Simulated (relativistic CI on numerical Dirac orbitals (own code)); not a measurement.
**Energy levels of Rn⁷⁷⁺**

Method of calculation: Dirac-Coulomb-Breit CI, separate exchange-only KLI orbitals for each configuration, QED by a radiative potential, unscaled Slater integrals (own radial code, finite nucleus).

Configuration list (outside the closed core 1s2): 2s²2p⁵, 2s2p⁶, 2s²2p⁴3s, 2p⁶3s, 2s²2p⁴3p, 2p⁶3p, 2s²2p⁴3d, 2p⁶3d, 2s2p⁵3s, 2s2p⁵3p, 2s2p⁵3d, 2s²2p⁴4s, 2s²2p⁴4p, 2s²2p⁴4d, 2s²2p⁴4f, 2s²2p³3s², 2s²2p³3s3p, 2s²2p⁴5s, 2s²2p³3s3d, 2s²2p⁴5p, 2s²2p³3p², 2s2p⁵4s, 2s²2p⁴5d, 2s²2p⁴5f, 2s²2p⁴5g, 2s2p⁵4p, 2s²2p³3p3d, 2s2p⁵4d, 2s2p⁵4f, 2s2p⁴3s², 2s²2p³3d², 2s2p⁴3s3p, 2s2p⁴3s3d, 2s2p⁴3p², 2s2p⁵5s, 2s2p⁴3p3d. Levels of other configurations are missing.

The lowest level is 2s²2p⁵ ²P°3/2, with 100 % of that term; Hund's rules for 2s²2p⁵ give ²P° with J = 3/2, in agreement.

```csv
No.,Configuration,Term,J,E (Ry),%,Next component (%),jj configuration (%)
1,2s²2p⁵,²P°,3/2,0.00,100,,2p3/2^3 (100)
2,2s²2p⁵,²P°,1/2,207.17,100,,2p1/2 2p3/2^4 (100)
3,2s2p⁶,²S,1/2,252.15,100,,2s (100)
4,2p⁴(3P)3s,⁴P,5/2,841.26,68,32 ²D,2p3/2^2 3s (100)
5,2p⁴(3P)3s,²P,3/2,842.27,56,33 ²D,2p3/2^2 3s (100)
6,2p⁴(1S)3s,²S,1/2,847.31,66,23 ⁴P,2p3/2^2 3s (100)
7,2p⁴(3P)3p,⁴P°,3/2,854.16,31,26 ²P°,2p3/2^2 3p1/2 (100)
8,2p⁴(3P)3p,²D°,5/2,854.24,37,26 ⁴D°,2p3/2^2 3p1/2 (100)
9,2p⁴(1S)3p,²P°,1/2,859.85,74,19 ⁴D°,2p3/2^2 3p1/2 (100)
10,2p⁴(3P)3p,⁴D°,7/2,912.87,67,33 ²F°,2p3/2^2 3p3/2 (100)
11,2p⁴(3P)3p,²D°,5/2,912.90,51,39 ⁴P°,2p3/2^2 3p3/2 (100)
12,2p⁴(1D)3p,²P°,1/2,912.98,51,37 ²S°,2p3/2^2 3p3/2 (100)
13,2p⁴(3P)3p,²P°,3/2,917.41,48,28 ²D°,2p3/2^2 3p3/2 (100)
14,2p⁴(1S)3p,²P°,3/2,919.83,71,12 ⁴D°,2p3/2^2 3p3/2 (100)
15,2p⁴(3P)3d,⁴D,3/2,925.96,32,31 ²D,2p3/2^2 3d3/2 (100)
16,2p⁴(3P)3d,²F,7/2,926.02,38,29 ²G,2p3/2^2 3d3/2 (100)
17,2p⁴(3P)3d,⁴D,5/2,926.10,32,28 ²F,2p3/2^2 3d3/2 (99)
18,2p⁴(3P)3d,⁴P,1/2,926.45,52,25 ²P,2p3/2^2 3d3/2 (100)
19,2p⁴(1S)3d,²D,3/2,931.81,70,17 ⁴F,2p3/2^2 3d3/2 (99)
20,2p⁴(1D)3d,²F,7/2,939.08,50,40 ⁴D,2p3/2^2 3d5/2 (100)
21,2p⁴(3P)3d,⁴F,9/2,939.09,67,33 ²G,2p3/2^2 3d5/2 (100)
22,2p⁴(3P)3d,²P,1/2,940.40,63,21 ²S,2p3/2^2 3d5/2 (100)
23,2p⁴(3P)3d,²D,5/2,942.52,52,20 ⁴P,2p3/2^2 3d5/2 (99)
24,2p⁴(3P)3d,²P,3/2,942.59,47,32 ²D,2p3/2^2 3d5/2 (99)
25,2p⁴(1S)3d,²D,5/2,946.01,70,10 ⁴D,2p3/2^2 3d5/2 (100)
26,2p⁴(3P)3s,⁴P,3/2,1049.67,88,11 ²P,2p1/2 2p3/2^3 3s (100)
27,2p⁴(3P)3s,²P,1/2,1050.55,67,33 ⁴P,2p1/2 2p3/2^3 3s (100)
28,2p⁴(1D)3s,²D,5/2,1051.11,68,32 ⁴P,2p1/2 2p3/2^3 3s (100)
29,2p⁴(1D)3s,²D,3/2,1051.73,66,33 ²P,2p1/2 2p3/2^3 3s (100)
30,2p⁴(3P)3p,⁴P°,1/2,1062.00,51,27 ⁴D°,2p1/2 2p3/2^3 3p1/2 (100)
31,2p⁴(3P)3p,⁴D°,3/2,1062.45,54,22 ²D°,2p1/2 2p3/2^3 3p1/2 (100)
32,2p⁴(1D)3p,²F°,5/2,1063.40,52,30 ²D°,2p1/2 2p3/2^3 3p1/2 (100)
33,2p⁴(1D)3p,²P°,3/2,1067.64,46,25 ²D°,2p1/2 2p3/2^3 3p1/2 (100)
34,2s2p⁵3s,⁴P°,5/2,1088.20,100,,2s 2p3/2^3 3s (100)
35,2s2p⁵3s,²P°,3/2,1090.78,72,27 ⁴P°,2s 2p3/2^3 3s (100)
36,2s2p⁵3s,²P°,1/2,1096.79,88,12 ⁴P°,2s 2p3/2^3 3s (99)
37,2s2p⁵3s,²P°,3/2,1097.66,80,19 ⁴P°,2s 2p3/2^3 3s (100)
38,2s2p⁵3p,²D,5/2,1101.57,44,39 ⁴D,2s 2p3/2^3 3p1/2 (100)
39,2s2p⁵3p,⁴P,3/2,1101.58,44,29 ⁴S,2s 2p3/2^3 3p1/2 (100)
40,2s2p⁵3p,²P,1/2,1109.31,42,30 ²S,2s 2p3/2^3 3p1/2 (100)
41,2s2p⁵3p,²D,3/2,1109.40,59,20 ⁴D,2s 2p3/2^3 3p1/2 (100)
42,2p⁴(3P)3p,⁴D°,5/2,1121.23,55,31 ⁴P°,2p1/2 2p3/2^3 3p3/2 (100)
43,2p⁴(3P)3p,²P°,1/2,1121.65,38,28 ⁴P°,2p1/2 2p3/2^3 3p3/2 (100)
44,2p⁴(3P)3p,²D°,3/2,1121.77,54,23 ⁴P°,2p1/2 2p3/2^3 3p3/2 (100)
45,2p⁴(1D)3p,²F°,7/2,1122.42,67,33 ⁴D°,2p1/2 2p3/2^3 3p3/2 (100)
46,2p⁴(1D)3p,²P°,3/2,1123.13,40,29 ²D°,2p1/2 2p3/2^3 3p3/2 (100)
47,2p⁴(1D)3p,²D°,5/2,1123.60,69,14 ²F°,2p1/2 2p3/2^3 3p3/2 (100)
48,2p⁴(1D)3p,²P°,1/2,1128.61,87,8 ⁴D°,2p1/2 2p3/2^3 3p3/2 (100)
49,2p⁴(3P)3d,⁴D,1/2,1133.76,81,16 ²P,2p1/2 2p3/2^3 3d3/2 (100)
50,2p⁴(3P)3d,⁴F,3/2,1134.72,38,29 ⁴D,2p1/2 2p3/2^3 3d3/2 (99)
51,2p⁴(3P)3d,⁴F,5/2,1135.08,57,23 ²F,2p1/2 2p3/2^3 3d3/2 (100)
52,2p⁴(1D)3d,²G,7/2,1135.44,60,24 ²F,2p1/2 2p3/2^3 3d3/2 (100)
53,2p⁴(3P)3d,⁴P,1/2,1137.17,34,34 ²P,2p1/2 2p3/2^3 3d3/2 (99)
54,2p⁴(1D)3d,²F,5/2,1137.32,47,32 ²D,2p1/2 2p3/2^3 3d3/2 (100)
55,2p⁴(1D)3d,²D,3/2,1137.79,36,33 ²P,2p1/2 2p3/2^3 3d3/2 (99)
56,2p⁴(3P)3d,⁴D,7/2,1147.38,44,41 ⁴F,2p1/2 2p3/2^3 3d5/2 (99)
57,2p⁴(3P)3d,²F,5/2,1148.63,46,30 ⁴P,2p1/2 2p3/2^3 3d5/2 (100)
58,2p⁴(3P)3d,²P,3/2,1148.64,47,21 ⁴P,2p1/2 2p3/2^3 3d5/2 (100)
59,2p⁴(1D)3d,²G,9/2,1148.84,67,33 ⁴F,2p1/2 2p3/2^3 3d5/2 (100)
60,2p⁴(1D)3d,²D,5/2,1149.75,62,21 ⁴P,2p1/2 2p3/2^3 3d5/2 (99)
61,2p⁴(1D)3d,²F,7/2,1150.28,73,12 ⁴F,2p1/2 2p3/2^3 3d5/2 (100)
62,2p⁴(3P)3d,²D,3/2,1152.29,63,23 ²P,2p1/2 2p3/2^3 3d5/2 (99)
63,2p⁴(1D)3d,²P,1/2,1152.75,62,35 ²S,2p1/2 2p3/2^3 3d5/2 (99)
64,2s2p⁵3p,⁴D,7/2,1160.01,99,,2s 2p3/2^3 3p3/2 (99)
65,2s2p⁵3p,²P,3/2,1160.73,56,30 ⁴S,2s 2p3/2^3 3p3/2 (100)
66,2s2p⁵3p,⁴P,5/2,1161.31,57,40 ²D,2s 2p3/2^3 3p3/2 (99)
67,2s2p⁵3p,²P,1/2,1163.31,46,43 ²S,2s 2p3/2^3 3p3/2 (100)
68,2s2p⁵3p,²D,5/2,1168.24,70,20 ⁴D,2s 2p3/2^3 3p3/2 (100)
69,2s2p⁵3p,²P,3/2,1168.91,53,29 ²D,2s 2p3/2^3 3p3/2 (100)
70,2s2p⁵3p,²S,1/2,1171.62,56,23 ²P,2s 2p3/2^3 3p3/2 (99)
```

Energies count from the lowest computed level; ° marks odd parity. Percentages are summed over parent terms; the parents shown are those of the largest component, closed shells are left out there. Filled j subshells are mostly left out of the jj labels.

The mean weight of the leading LS term, summed over parents, in these 70 levels is 60 %, and that of the leading jj configuration (from the same eigenvectors) 100 %, so jj coupling describes them better and the LS labels are nominal.

At this charge energies of transitions that change n are usually good to better than 1 %, and those within a shell (Δn = 0) to a few per cent.

LS names give the leading component of a level, which can be under half, so a name can repeat, a term be missing and a line seem to break the LS rules.

Time and hardware: the run behind this took 3.3 s (wall time) on one thread (processor not recorded).
